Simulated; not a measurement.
Reaction (ligand exchange at a B–S bond): `FBSCF` + `C[SeH]` → `C[Se]BF` + `FCS`

Computed with an electronic-structure code on PBE0-D4/def2-TZVP structures; ΔE is electronic, products minus reactants. CCSD(T)/CBS adds triple-zeta CCSD(T) − MP2 to the extrapolated MP2 energy (def2 sets, frozen cores). DFT in def2-TZVPP. For Se outer-core shells are correlated without core-valence functions, which leaves a few kJ/mol of doubt a bond. Scalar relativity is left out up to krypton. Each species was taken in one conformer, which may not be the lowest.

| level | ΔE (kcal/mol) |
| --- | --- |
| BHLYP-D4 | 1.3 |
| HF/def2-SVP | 2.8 |

(1) What does CCSD(T)/CBS give? (An estimate is asked.)

Largest T1 diagnostic among the species: 0.013.

Answers

(1) The calculation gave: +0.2 kcal/mol. The listed levels differ from it by 1.1, 2.6 kcal/mol.

In def2-TZVPP, CCSD(T) changes the Hartree–Fock value by −1.4 kcal/mol (the triples alone add −0.1 kcal/mol) and MP2 changes it by −1.7 kcal/mol. At CCSD(T), def2-SVP lies +2.1 kcal/mol from the extrapolated value and def2-TZVPP +0.3 kcal/mol. Leaving LDA and LC-ωPBE aside and taking each functional with its dispersion term where it has one, the values, not all of them listed here, spread over 1.1 kcal/mol, from PBE-D4 to B97M-V.

CCSD(T)/CBS has its own doubt, a few kJ/mol and more with outer-core shells, so smaller differences from it don't rank the levels.

Wall times of runs on species here (6 to 8 atoms): PBE-D4/def2-TZVPP single point (4 runs), 1.4 to 3.1 s each; LC-wPBE/def2-TZVPP single point (2 runs), 1.4 to 4.2 s each; B97M-V/def2-TZVPP single point (4 runs), 4.9 to 13 s each; PBE0-D4/def2-TZVP vibrational analysis (4 runs), 38 s to 2.3 min each. They ran on 2 threads of Arm Neoverse V1 (where recorded). Some hosts were shared with other jobs. The program was a development build.
